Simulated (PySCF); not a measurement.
**Where the electron goes**

Compound: Mo(NCH)(CO)5, C6HMoNO5 (singlet state).
Geometry (PBE0-D3(BJ)/def2-SVP, Å), atoms numbered from 1 in this order:
```xyz
14
C6HMoNO5 angstrom
Mo     0.001   -0.001   -0.312
N     -0.003   -0.009    1.840
C     -0.010   -0.014    2.994
H     -0.017   -0.019    4.073
C      0.001    0.005   -2.306
O      0.000    0.009   -3.455
C      2.048   -0.017   -0.331
O      3.191   -0.026   -0.373
C     -2.047    0.013   -0.334
O     -3.190    0.021   -0.377
C      0.016    2.046   -0.321
O      0.024    3.190   -0.351
C     -0.013   -2.049   -0.332
O     -0.021   -3.192   -0.370
```

Computed, not measured: TDDFT CAM-B3LYP/def2-SVPD, vertical, gas phase, core orbitals frozen in the response, def2 core potentials past Kr in PySCF 2.14.0, density-fitted response routines. Spin–orbit coupling is left out.

Kohn–Sham orbitals with the atoms that hold most of them (Löwdin shares over 4%, at most four atoms; ? is withheld):

```json
{"orbital": "HOMO-3", "ε (eV)": "-12.70", "atoms": "C13 18%, C11 18%, Mo1 12%, N2 9%"}
{"orbital": "HOMO-2", "ε (eV)": "-7.79", "atoms": "Mo1 52%, C9 6%, C11 6%, C13 6%"}
{"orbital": "HOMO-1", "ε (eV)": "-7.47", "atoms": "Mo1 52%, C5 8%, O6 7%, C13 6%"}
{"orbital": "HOMO", "ε (eV)": "-7.47", "atoms": "Mo1 52%, C5 8%, O6 7%, C7 6%"}
{"orbital": "LUMO", "ε (eV)": "-0.71", "atoms": "?"}
{"orbital": "LUMO+1", "ε (eV)": "-0.30", "atoms": "C3 18%, N2 15%, C13 11%, C11 11%"}
{"orbital": "LUMO+2", "ε (eV)": "-0.30", "atoms": "C3 18%, N2 15%, C9 11%, C7 11%"}
```

Task: Give the leading atoms of the LUMO.

Result: C11 (bonded to Mo and O) 11%; C13 (bonded to Mo and O) 11%; C9 (bonded to Mo and O) 11%; C7 (bonded to Mo and O) 11%.

Within 0.005 eV of a neighbour in this list lie HOMO-1/HOMO and LUMO+1/LUMO+2 (point group found: C4v); within a degenerate set the shares of single atoms can hang on how the components are chosen.

Task: How does S1 compare with the orbital gap of 6.76 eV?

Result: S1 is at 3.47 eV (f = 0.013), 3.29 eV below the gap, made of HOMO-1/HOMO→LUMO (≥83%), HOMO-2→LUMO+1/LUMO+2 (≥10%). S1/S2 lie within about 0.01 eV of each other. 

For S1 the Löwdin share of molybdenum is 52% in HOMO and at most 12% in LUMO.

Next come S2 at 3.47 eV (f 0.013), HOMO-1/HOMO→LUMO (≥83%), HOMO-2→LUMO+1/LUMO+2 (≥10%); S3 at 3.48 eV (f 0.0000), HOMO-2→LUMO (89%); S4 at 3.64 eV (f 0.0000), HOMO-1/HOMO→LUMO+1/LUMO+2 (≥73%); S5 at 3.75 eV (f 0.0000), HOMO-1/HOMO→LUMO+1/LUMO+2 (≥72%), HOMO-2→LUMO (10%).

Orbitals of the list HOMO-3 to LUMO+2 that lie within 0.01 eV of each other are written together with a slash and their weights summed (≥ marks a lower bound); for degenerate orbitals outside that list single weights are arbitrary.

Run time: the TDDFT CAM-B3LYP/def2-SVPD run behind this (14 atoms in its input) took 18 min (wall time) on one thread of AMD EPYC, with a peak memory of 1.8 GiB. The host was shared with other jobs.
